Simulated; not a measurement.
Input (RI-MP2/def2-TZVPPD):
A basis named .json is the Basis Set Exchange file of that set.

Input:
```yaml
crystal:
  periodic: [false, false, false]
  atoms:
    - {symbol: Pt, position_ang: [-0.00000000, -0.00000000, -0.11970532]}
    - {symbol: C, position_ang: [0.00000000, 0.00000000, 1.55616920]}
basis:
  gaussian:
    orbitals: def2-TZVPPD.json
    fitting: {mean_field: def2-universal-jkfit, correlation: def2-TZVPPD-RIFIT.json}
total_charge: -1
magnetization: {spin_polarized: true, initial_magnetization: 1}
correlation: {method: mp2, electrons: outside_noble_gas}
```

Output:

```
Functional definition: HF
integrals: 0.03 GiB planned
302 factors; integrals over basis functions are off by at most 3.2e-1 eV
285 factors; integrals over basis functions are off by at most 8.9e-1 eV
mean field: 0.15 GiB planned
mean field evaluation 1: about -4246.6348 eV, gradient 2.0e1 eV
mean field evaluation 2: about -4247.8800 eV, gradient 1.9e1 eV
mean field evaluation 4: about -4249.2116 eV, gradient 2.4e0 eV
mean field evaluation 8: about -4249.4686 eV, gradient 3.7e-1 eV
mean field evaluation 16: about -4249.4820 eV, gradient 4.4e-2 eV
mean field evaluation 32: about -4246.6348 eV, gradient 2.0e1 eV
mean field evaluation 64: about -4247.7745 eV, gradient 1.2e0 eV
mean field evaluation 96: about -4249.4200 eV, gradient 1.8e0 eV
mean field evaluation 128: about -4249.4819 eV, gradient 1.3e-1 eV
mean field evaluation 160: about -4247.7170 eV, gradient 4.1e0 eV
mean field evaluation 192: about -4249.4689 eV, gradient 3.5e-1 eV
mean field -4249.53686184 eV, -156.1675992332 hartree, gradient 3.3e-6 eV, S^2 1.235535; 17 other end points of the search recorded, 0 dependent functions left out
5 core orbitals not correlated
reference -4249.53686184 eV, -156.1675992332 hartree; 8, 7 occupied and 83, 84 virtual orbitals, 285 factors
second order -15.45757354 eV of doubles, -0.00000000 eV of singles
Total energy: -4264.99443539 eV, -156.7356545834 hartree
```

The determinant is spin-contaminated: <S^2> is 1.24 against 0.75 for a pure state.
